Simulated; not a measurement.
The gradient vanishes at this geometry of CH7FSi2 (drawn as FC[SiH2][SiH3]).

```xyz
11

F     -0.9763    -2.7382    -0.2005
C     -0.8726    -1.4304     0.3156
Si     0.4082    -0.4120    -0.6732
Si     0.5289     1.7627     0.2444
H     -0.5848    -1.5054     1.3778
H     -1.8716    -0.9652     0.2674
H     -0.0148    -0.3552    -2.1073
H      1.7390    -1.0913    -0.5940
H     -0.4175     1.8817     1.4004
H      0.1531     2.7943    -0.7717
H      1.9085     2.0589     0.7411
```
Charge 0, spin multiplicity 1.

Is this stationary point a minimum or a saddle point for PBE/def2-TZVP, restricted as run? Give the evidence from the Hessian.

First-order saddle, 86i cm⁻¹. Vibrational wavenumbers (cm⁻¹): 86i, 81, 100, 253, 377, 419, 476, 484, 611, 672, 734, 832, 847, 901, 907, 908, 989, 1199, 1264, 1409, 2148, 2156, 2165, 2165, 2174, 2953, 3004. The lowest imaginary mode moves mainly H10, H11, H9. Stepping along it and relaxing lowers the energy by 0.73 kcal/mol: the bonds are kept (that point against this one: another conformation, C–Si–Si–H torsions 60/180° against 0/119/120°), and the point group is then Cs (minimum).
